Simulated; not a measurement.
A geometry optimisation was started from the structure below. C5H10S, drawn as CC1(S)CCC1.

```xyz
16

C      0.5005     0.0493     0.1220
C     -1.6236     0.3037     0.3938
C     -0.5927     0.8533    -0.5849
C     -0.5387    -0.4988     1.1020
S      1.7440     1.1108     0.9425
C      1.1466    -1.0283    -0.7576
H     -2.0610     1.0947     1.0416
H     -2.3786    -0.3449    -0.1020
H     -0.4717     1.9546    -0.4889
H     -0.7904     0.5252    -1.6294
H     -0.7069    -1.5953     1.0171
H     -0.3877    -0.1613     2.1508
H      2.2245     1.6287    -0.2755
H      1.7534    -0.5516    -1.5561
H      0.3740    -1.6686    -1.2356
H      1.8083    -1.6715    -0.1399
```
Charge 0, spin multiplicity 1.

Level of theory: PBE0-D3(BJ)/def2-TZVP, restricted.

After 17 energy evaluations the energy has fallen by 6.88 kcal/mol and the intended bonds are there. The end point (C1): minimum.

Final geometry:
```xyz
16

C      0.5223     0.1302     0.1214
C     -1.6299     0.0968     0.2539
C     -0.6154     0.9683    -0.5091
C     -0.4892    -0.3479     1.1885
S      1.9199     1.0178     0.8602
C      0.9910    -0.9917    -0.7817
H     -2.4757     0.6070     0.7144
H     -2.0111    -0.7261    -0.3526
H     -0.6009     1.9933    -0.1387
H     -0.6628     0.9809    -1.6000
H     -0.4291    -1.3988     1.4760
H     -0.4459     0.2686     2.0887
H      2.6062     1.2337    -0.2746
H      1.5516    -0.5985    -1.6338
H      0.1346    -1.5481    -1.1752
H      1.6344    -1.6854    -0.2376
```

Another start of this set ends 10.6 kcal/mol lower at this level (C[C@@H]1SC1(C)C; C1). Bonds are judged by distance (1.2 times the sum of covalent radii, 1.32 for bridging hydrogen, 1.5 where pieces are held stiffly; atoms across a flat four-ring of two O, N, S or halogen bridges, and doubly bridged s-block atoms, are not joined).
